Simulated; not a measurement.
Reactions of C2H5ClSn (`C[CH2][Sn][Cl]`).

Gas-phase electronic energies from the program, PBE0-D4/def2-TZVP geometries. CCSD(T)/CBS is the MP2 limit (def2-TZVPP, def2-QZVPP) plus CCSD(T) − MP2 in def2-TZVPP, frozen cores. This one scheme is used for every species, atoms too. Functionals use def2-TZVPP. Open shells (•) are unrestricted, without spin–orbit coupling. Spin–orbit coupling would lower the free atoms: a little for C, Cl; strongly for Sn. def2 core potentials past Kr. For Br, Sn outer-core shells are correlated without core-valence functions, so the limit isn't a true one: a few kJ/mol of doubt a bond, and 10 to 20 or more in all where bonds break to atoms. Scalar relativity is left out up to krypton. One conformer a species, not always the lowest.

```
                                              reaction  ωB97M-V (kJ/mol)  CCSD/CBS(def2) (kJ/mol)  MP2/CBS(def2) (kJ/mol)
`C[CH2][Sn][Cl]` → `[CH3][Sn][Cl]` + `[CH2]` (triplet)               424                      412                     438
            `C[CH2][Sn][Cl]` → 2 C• + Cl• + 5 H• + Sn•              3149                     3113                    3190
      `C[CH2][Sn][Cl]` + H₂S → `[SH][Sn][Cl]` + ethane              -138                     -136                    -141
        `C[CH2][Sn][Cl]` + H–F → `C[CH2][Sn][F]` + HCl                32                       38                      45
      `C[CH2][Sn][Cl]` + HBr → `[Cl][Sn][Br]` + ethane              -184                     -185                    -187
       `C[CH2][Sn][Cl]` + H₂O → `C[CH2][Sn][OH]` + HCl                72                       77                      78
      `C[CH2][Sn][Cl]` + H₂O → `[OH][Sn][Cl]` + ethane              -104                      -99                    -100
       `C[CH2][Sn][Cl]` + HBr → `C[CH2][Sn][Br]` + HCl               -14                      -17                     -19
  `C[CH2][Sn][Cl]` + ethane → `C[CH2][Sn][CH2]C` + HCl               182                      181                     180
      `C[CH2][Sn][Cl]` + NH₃ → `C[CH2][Sn][NH2]` + HCl                97                       97                      97
```

(1) Give the CCSD(T)/CBS values in the same order. (Estimate.)

Largest T1 diagnostic: 0.017, for `[OH][Sn][Cl]`.

## Answers

(1) Computed: 424, 3159, -137, 38, -183, 74, -99, -17, 177, 94 kJ/mol.

Wall-clock times of runs on species here (2 to 15 atoms): PBE0-D4/def2-TZVPP single point (18 runs), 0.15 to 8.5 s each on 2 to 4 threads, plus one NVIDIA H100 GPU for one of the runs; wB97M-V/def2-TZVPP single point (18 runs), 0.55 to 33 s each on 2 to 4 threads, plus one NVIDIA H100 GPU for one of the runs; PBE0-D4/def2-TZVP relaxation (18 runs), 0.6 to 58 s each on 2 to 4 threads, plus one NVIDIA H100 GPU for 2 of the runs; PBE0-D4/def2-TZVP vibrational analysis (17 runs), 0.8 s to 2.4 min each on 2 to 4 threads, plus one NVIDIA H100 GPU for one of the runs. They ran on various AMD EPYC, Arm Neoverse and Intel Xeon processors (where recorded). Some hosts and some GPUs were shared, and the program was a development build.
